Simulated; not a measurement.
Th66+, 24 electrons, occupied as [Ar] 3d6 (the NIST ground configuration). All-electron calculation, scalar-relativistic Kohn-Sham, PBE, spin-polarised, spherical densities, finite nucleus; open shells are filled with parallel spins first (spin-orbit coupling, left out, can overturn this in heavy ions); Fermi nuclear charge, rms radius 5.7848 fm. Program: a radial shooting solver on a logarithmic mesh with Libxc functionals.

Normalised radial functions P(r) = r R(r), r in bohr:

```
   r/bohr * 3s up (the largest magnitude, 2.92, reaches the edge; | marks zero)
0.0008561                             |    *
 0.001063                             |    *
 0.001319                             |     *
 0.001637                             |      *
 0.002031                             |       *
 0.002501                             |        *
 0.003104                             |        *
 0.003852                             |         *
 0.004781                             |         *
 0.005934                             |          *
 0.007364                             |         *
  0.00914                             |        *
  0.01134                             |     *
  0.01408                             |  *
  0.01747                           * |
  0.02169                      *      |
  0.02691                 *           |
  0.03314              *              |
  0.04113             *               |
  0.05104                *            |
  0.06335                        *    |
  0.07862                             |     *
  0.09758                             |                 *
   0.1211                             |                         *
   0.1503                             |                          *
   0.1865                             |                    *
   0.2315                             |            *
   0.2873                             |     *
   0.3566                             | *
   0.4426                             *
```

3s up: eigenvalue -9359.2 eV, 2 radial nodes at r = 0.0163, 0.0700 bohr, <r> = 0.147 bohr, 90 % of the charge inside 0.215 bohr.

Timing: the calculation behind this took 0.14 s (wall time) on one thread (processor not recorded).
